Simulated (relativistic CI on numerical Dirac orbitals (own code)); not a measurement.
**Level scheme of Ds LXXVI**

Calculated at this level of theory: Dirac-Coulomb-Breit CI, orbitals from a KLI potential per configuration, model QED (radiative potential, 1s self-energy scaled to tabulated hydrogen-like ionisation energies), unscaled Slater integrals (own radial code, finite nucleus).

Configurations in the expansion (outside the closed core [Ar] 3d10): 4s²4p⁵, 4s²4p⁴4d, 4s4p⁶, 4s²4p⁴4f, 4s4p⁵4d, 4s4p⁵4f, 4s²4p³4d4f, 4s4p⁴4d², 4p⁶4d, 4p⁶4f, 4s²4p⁴5s, 4s4p⁴4f², 4s²4p³4f5s, 4p⁵4d4f, 4s²4p⁴5p, 4s4p⁴4d5s, 4p⁶5s, 4s²4p⁴5d, 4s4p⁵5s, 4s²4p⁴5f, 4s²4p⁴5g, 4s4p⁵5p, 4p⁵4f5s, 4s²4p⁴6s, 4s4p⁵5d, 4s²4p⁴6p, 4s4p⁵5f, 4s²4p³4d², 4s²4p²4d³, 4s²4p²4d²4f, 4s4p³4d³, 4s4p³4d²4f, 4s²4p²4d²5s, 4p⁵4d², 4p⁴4d³, 4p⁴4d²4f, 4p⁴4d²5s, 4s²4p³5s², 4s²4p²4d5s², 4s²4p²4f5s², 4s4p³4d5s², 4s4p³4f5s², 4p⁵4d5s, 4p⁴4d4f5s, 4p⁴4d5s². Double excitations out of closed p, d and f shells are left out; levels of such configurations are missing from the list, as are those of other unlisted configurations, and high levels can miss mixing partners. These lack a partner that the ground configuration has and come out too high: 4s²4p⁴5p, 4s²4p⁴5d, 4s4p⁵5s, 4s²4p⁴5f, 4s²4p⁴5g.

The lowest level is 4s²4p⁵ ²P°3/2, with 100 % of that term; Hund's rules for 4s²4p⁵ give ²P° with J = 3/2, in agreement.

| No. | Configuration | Term | J | E (eV) | % | Lifetime (s) | jj configuration (%) |
| --- | --- | --- | --- | --- | --- | --- | --- |
| 1 | 4s²4p⁵ | ²P° | 3/2 | 0.000 | 100 |  | 4p3/2^3 (100) |
| 2 | 4p⁴(1D)4d | ²D | 3/2 | 285.389 | 34 | 7.44e-11 | 4p3/2^2 4d3/2 (100) |
| 3 | 4p⁴(3P)4d | ⁴D | 5/2 | 291.898 | 33 | 2.73e-11 | 4p3/2^2 4d3/2 (99) |
| 4 | 4p⁴(3P)4d | ⁴P | 1/2 | 292.247 | 52 | 8.00e-12 | 4p3/2^2 4d3/2 (99) |
| 5 | 4p⁴(3P)4d | ²F | 7/2 | 293.606 | 38 | 7.11e-03 | 4p3/2^2 4d3/2 (100) |
| 6 | 4p⁴(1S)4d | ²D | 3/2 | 309.320 | 66 | 5.00e-11 | 4p3/2^2 4d3/2 (99) |
| 7 | 4p⁴(1D)4d | ²F | 7/2 | 439.041 | 49 | 5.32e-08 | 4p3/2^2 4d5/2 (100) |
| 8 | 4p⁴(3P)4d | ⁴F | 9/2 | 440.560 | 67 | 5.56e-08 | 4p3/2^2 4d5/2 (100) |
| 9 | 4p⁴(3P)4d | ²P | 1/2 | 449.221 | 63 | 1.17e-12 | 4p3/2^2 4d5/2 (99) |
| 10 | 4p⁴(1S)4d | ²D | 5/2 | 463.813 | 56 | 8.87e-10 | 4p3/2^2 4d5/2 (100) |
| 11 | 4p⁴(3P)4d | ²P | 3/2 | 473.847 | 44 | 3.27e-13 | 4p3/2^2 4d5/2 (99) |
| 12 | 4p⁴(3P)4d | ²D | 5/2 | 479.820 | 63 | 2.25e-13 | 4p3/2^2 4d5/2 (98) |
| 13 | 4p³(2P°)4d²(3F) | ⁴F° | 3/2 | 582.670 | 28 | 1.24e-11 | 4p3/2 4d3/2^2 (100) |
| 14 | 4s²4p³4d² | ²F° | 5/2 | 589.386 | 24 | 8.43e-12 | 4p3/2 4d3/2^2 (99) |
| 15 | 4p³(2P°)4d²(3F) | ⁴D° | 1/2 | 589.485 | 48 | 4.95e-12 | 4p3/2 4d3/2^2 (99) |
| 16 | 4p³(2P°)4d²(3F) | ²G° | 7/2 | 590.451 | 26 | 1.90e-11 | 4p3/2 4d3/2^2 (99) |
| 17 | 4p³(2P°)4d²(1S) | ²P° | 3/2 | 607.778 | 24 | 9.96e-12 | 4p3/2 4d3/2^2 (99) |
| 18 | 4p³(2P°)4d²(3F) | ⁴G° | 9/2 | 734.560 | 32 | 2.25e-11 | 4p3/2 4d3/2 4d5/2 (99) |
| 19 | 4s²4p³4d² | ²F° | 7/2 | 737.493 | 22 | 5.43e-12 | 4p3/2 4d3/2 4d5/2 (97) |
| 20 | 4p³(2P°)4d²(3P) | ⁴D° | 5/2 | 745.387 | 26 | 9.48e-12 | 4p3/2 4d3/2 4d5/2 (98) |
| 21 | 4p³(2P°)4d²(3F) | ²F° | 5/2 | 746.481 | 24 | 1.27e-12 | 4p3/2 4d3/2 4d5/2 (90) |
| 22 | 4p³(2P°)4d²(3F) | ⁴D° | 3/2 | 747.270 | 32 | 9.67e-13 | 4p3/2 4d3/2 4d5/2 (94) |
| 23 | 4p³(2D°)4d²(3P) | ⁴P° | 1/2 | 747.391 | 39 | 8.87e-13 | 4p3/2 4d3/2 4d5/2 (96) |
| 24 | 4p³(2P°)4d²(1G) | ²H° | 11/2 | 748.133 | 42 | 8.81e-11 | 4p3/2 4d3/2 4d5/2 (99) |
| 25 | 4p³(2P°)4d²(1G) | ²F° | 7/2 | 750.327 | 28 | 2.11e-12 | 4p3/2 4d3/2 4d5/2 (87) |
| 26 | 4p³(2P°)4d²(1G) | ²G° | 9/2 | 754.198 | 24 | 1.73e-12 | 4p3/2 4d3/2 4d5/2 (63) |
| 27 | 4p³(2P°)4d²(3F) | ²G° | 7/2 | 760.700 | 18 | 4.52e-13 | 4p3/2 4d3/2 4d5/2 (87) |
| 28 | 4p³(2P°)4d²(1G) | ²F° | 5/2 | 764.134 | 24 | 4.49e-13 | 4p3/2 4d3/2 4d5/2 (91) |
| 29 | 4p³(2P°)4d²(3P) | ²P° | 3/2 | 768.366 | 21 | 3.01e-13 | 4p3/2 4d3/2 4d5/2 (95) |
| 30 | 4p³(2P°)4d²(1G) | ²F° | 5/2 | 770.137 | 26 | 6.14e-13 | 4p3/2 4d3/2 4d5/2 (82) |
| 31 | 4p³(2P°)4d²(3P) | ²D° | 3/2 | 774.529 | 25 | 4.73e-13 | 4p3/2 4d3/2 4d5/2 (92) |
| 32 | 4p³(2P°)4d²(3P) | ²P° | 1/2 | 777.186 | 31 | 6.14e-13 | 4p3/2 4d3/2 4d5/2 (67) |
| 33 | 4p⁴(1D)4f | ²F° | 5/2 | 782.188 | 39 | 3.64e-13 | 4p3/2^2 4f5/2 (88) |
| 34 | 4p⁴(1D)4f | ²D° | 3/2 | 785.133 | 32 | 3.82e-13 | 4p3/2^2 4f5/2 (84) |
| 35 | 4p⁴(3P)4f | ⁴D° | 1/2 | 788.870 | 41 | 3.81e-13 | 4p3/2^2 4f5/2 (62) |
| 36 | 4p⁴(3P)4f | ⁴F° | 7/2 | 794.432 | 30 | 2.50e-13 | 4p3/2^2 4f5/2 (70) |
| 37 | 4p⁴(3P)4f | ²G° | 9/2 | 804.091 | 23 | 1.72e-13 | 4p3/2^2 4f5/2 (62) |
| 38 | 4p⁴(1S)4f | ²F° | 5/2 | 812.117 | 46 | 2.60e-13 | 4p3/2^2 4f5/2 (72) |
| 39 | 4p⁴(3P)4f | ⁴G° | 11/2 | 829.043 | 64 | 1.62e-12 | 4p3/2^2 4f7/2 (96) |
| 40 | 4p⁴(1D)4f | ²G° | 9/2 | 829.615 | 49 | 1.14e-12 | 4p3/2^2 4f7/2 (98) |
| 41 | 4p⁴(3P)4f | ²D° | 3/2 | 837.663 | 50 | 1.16e-12 | 4p3/2^2 4f7/2 (98) |
| 42 | 4p⁴(3P)4f | ²F° | 7/2 | 838.891 | 60 | 1.22e-12 | 4p3/2^2 4f7/2 (90) |
| 43 | 4s²4p⁵ | ²P° | 1/2 | 841.129 | 97 | 7.69e-12 | 4p1/2 4p3/2^4 (97) |
| 44 | 4p⁴(1D)4f | ²D° | 5/2 | 843.073 | 44 | 1.29e-12 | 4p3/2^2 4f7/2 (87) |
| 45 | 4p⁴(1S)4f | ²F° | 7/2 | 851.464 | 57 | 1.22e-12 | 4p3/2^2 4f7/2 (97) |

Energies count from the lowest computed level; ° marks odd parity; lifetimes are radiative, by E1, M1, E2, M2, E3 decay to levels of this space only. Percentages are summed over parent terms; the parents shown are those of the largest component, closed shells are left out there. Filled j subshells are mostly left out of the jj labels.

The mean weight of the leading LS term, summed over parents, in these 45 levels is 41 %, and that of the leading jj configuration (from the same eigenvectors) 92 %, so jj coupling describes them better and the LS labels are nominal.

At this charge energies of transitions that change n are usually good to better than 1 %, and those within a shell (Δn = 0) to a few per cent.

LS names give the leading component of a level, which can be under half, so a name can repeat, a term be missing and a line seem to break the LS rules.

Time and hardware: the run behind this took 20 s of wall time on one thread of Intel Xeon Platinum 8375C (Ice Lake). The host was shared with other jobs, which can slow a run.
